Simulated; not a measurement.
A set of 12 reactions (redistribution), with CCSD(T)/CBS values in kJ/mol:

| reaction | ΔE |
| --- | --- |
| `BrB1BC1` + `[SiH3]C[SiH2]I` → `IB1BC1` + `[SiH3]C[SiH2]Br` | -4.7 |
| `[SiH3][SiH2]OBCl` + `C=C(C)[SiH3]` → `C=C(C)[SiH2][SiH3]` + `[SiH3]OBCl` | -10.5 |
| `N[SiH2]C=O` + `C[SiH2]BO` → `O=C[SiH2]BO` + `C[SiH2]N` | -21.1 |
| `CBBC` + `C[SiH](O)O[SiH3]` → `CBBO` + `C[SiH](C)O[SiH3]` | -9.8 |
| `CC[SiH](O)P` + `[NH2][Al]([F])[F]` → `CC[SiH](O)F` + `[NH2][Al]([F])[PH2]` | -5.9 |
| `NB(S)Br` + `[CH3][Ga]([F])[SH]` → `CB(N)Br` + `[F][Ga]([SH])[SH]` | -36.1 |
| `C=COBC` + `BCOC` → `CBCOC` + `BOC=C` | -14.3 |
| `NB(S)Br` + `[CH3][Ga]([Cl])[Cl]` → `CB(N)S` + `[Cl][Ga]([Cl])[Br]` | -36.8 |
| `BC(F)(F)F` + `O=[CH][GeH2][SeH]` → `[BH2][GeH2][CH]=O` + `FC(F)(F)[SeH]` | 115.1 |
| `CC[Se]C=N` + `OB(O)[SiH2]F` → `CC[Se]B(O)O` + `N=C[SiH2]F` | -90.3 |
| `P[SiH]1CS1` + `Cl[SiH2][SeH]` → `P[SiH2][SeH]` + `Cl[SiH]1CS1` | -1.1 |
| `BB[SiH2]C` + `C=C[NH][GeH3]` → `C[SiH2][NH][GeH3]` + `BBC=C` | -125.4 |

Program: an electronic-structure code. Geometries: PBE0-D4/def2-TZVP. ΔE: electronic, gas phase. CBS: MP2 limit from def2 TZ/QZ plus the TZ coupled-cluster correction, frozen cores. This one scheme is used for every species. Functionals use def2-TZVPP. B3LYP here is the variant with VWN-RPA as its local correlation; programs differ in this. Elements past krypton have def2 core potentials. For Br, Ga, Ge, I, Se outer-core shells are correlated without core-valence functions, which leaves a few kJ/mol of doubt a bond. Scalar relativity is left out up to krypton. Each species was taken in one conformer, which may not be the lowest. Close contacts that the SMILES don't draw, and that count in the energies: H···B 1.49 Å in `BrB1BC1`; H···B 1.43 Å in `IB1BC1`.

Give the mean, mean absolute and largest difference (level minus CCSD(T)/CBS, kJ/mol) for: PBE-D4, PBE0-D4, B3LYP-D4, ωB97M-V, B2PLYP, PBE, PBE0, SCS-MP2/def2-TZVPP, CCSD/def2-TZVPP, HF/def2-QZVPP, SCS-MP2/def2-QZVPP, HF/CBS(def2), MP2/CBS(def2), CCSD/CBS(def2). (Estimate.)

Computed: 
```tsv
level	mean	mean absolute	largest
PBE-D4	3.5	7.5	34.4
PBE0-D4	1.8	4.5	22.8
B3LYP-D4	1.3	3.3	11.9
ωB97M-V	-0.6	1.8	-4.9
B2PLYP	0.4	2.8	7.8
PBE	3.5	8.1	35.1
PBE0	1.8	5.2	23.4
SCS-MP2/def2-TZVPP	-0.6	2.2	-7.8
CCSD/def2-TZVPP	-1.1	2.2	-7.0
HF/def2-QZVPP	-3.1	10.6	-23.7
SCS-MP2/def2-QZVPP	-0.1	2.0	-8.9
HF/CBS(def2)	-3.1	10.6	-23.6
MP2/CBS(def2)	0.7	2.7	-7.0
CCSD/CBS(def2)	-0.3	1.7	3.0
```

The largest T1 diagnostic in the set is 0.017, for `O=C[SiH2]BO` (customary mark 0.02).

CCSD(T)/CBS is a level of theory with its own doubt, and the functionals carry their triple-zeta basis error, so these figures describe this set and don't rank the functionals.

Wall times of runs on species here (4 to 15 atoms): PBE-D4/def2-TZVPP single point (47 runs), 0.85 to 6.5 s each on 2 to 4 threads, plus one NVIDIA H100 GPU for 3 of the runs; B97M-V/def2-TZVPP single point (34 runs), 2.2 to 20 s each on 2 to 4 threads; MP2/def2-QZVPP single point (45 runs), 5.5 to 43 s each on 2 to 4 threads, plus one NVIDIA H100 GPU for 3 of the runs; PBE0-D4/def2-TZVP vibrational analysis (34 runs), 30 s to 4.9 min each on 2 to 4 threads. They ran on various AMD EPYC, Arm Neoverse and Intel Xeon processors (where recorded). Some hosts and some GPUs were shared with other jobs. The program was a development build.
